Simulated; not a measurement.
Reaction (formal exchange of groups at the Se–Si bond): `N=C[SiH2][SeH]` + `FC1C=N1` → `FC1([SeH])C=N1` + `N=C[SiH3]`

Calculated with an electronic-structure code (gas phase, PBE0-D4/def2-TZVP geometries, no zero-point term in ΔE). CBS: MP2 limit from def2 TZ/QZ plus the TZ coupled-cluster correction, frozen cores. DFT in def2-TZVPP. B3LYP here is the variant with VWN-RPA as its local correlation; programs differ in this. For Se outer-core shells are correlated without core-valence functions, which leaves a few kJ/mol of doubt a bond. Scalar relativity is left out up to krypton. Each species was taken in one conformer, which may not be the lowest.

**Question.** Is it downhill or uphill in electronic energy at CCSD(T)/CBS, and by how much? (An estimate is asked.)

**Answer.** Computed: Uphill: ΔE = +1.24 eV.

**Question.** What do these levels give: PBE-D4, r2SCAN-D4, ωB97M-V, PBE, r2SCAN, PBE0, B3LYP, HF/def2-TZVPP, SCS-MP2/def2-TZVPP, MP2/def2-QZVPP, MP2/CBS(def2), CCSD/CBS(def2)? (Estimate.)

**Answer.** Computed: PBE-D4 1.18, r2SCAN-D4 1.22, ωB97M-V 1.20, PBE 1.18, r2SCAN 1.22, PBE0 1.25, B3LYP 1.19, HF/def2-TZVPP 1.31, SCS-MP2/def2-TZVPP 1.18, MP2/def2-QZVPP 1.24, MP2/CBS(def2) 1.26, CCSD/CBS(def2) 1.26 eV.

Largest T1 diagnostic among the species: 0.012.

In def2-TZVPP, CCSD(T) changes the Hartree–Fock value by −0.12 eV (the triples alone add −0.02 eV) and MP2 changes it by −0.10 eV. From PBE to PBE0 (25 % exact exchange), in def2-TZVPP and without D4, ΔE moves by +0.07 eV.

Wall-clock times of runs on species here (6 to 9 atoms): PBE-D4/def2-TZVPP single point (4 runs), 1.4 to 2.2 s each; B97M-V/def2-TZVPP single point (3 runs), 4.7 to 6.5 s each; MP2/def2-QZVPP single point (4 runs), 8.5 to 23 s each; CCSD(T)/def2-TZVPP single point (4 runs), 20 s to 1.7 min each. They ran on 2 to 4 threads of Arm Neoverse V1 or Arm Neoverse V2 (where recorded). Some hosts were shared, so the times are rough. The program was a development build.
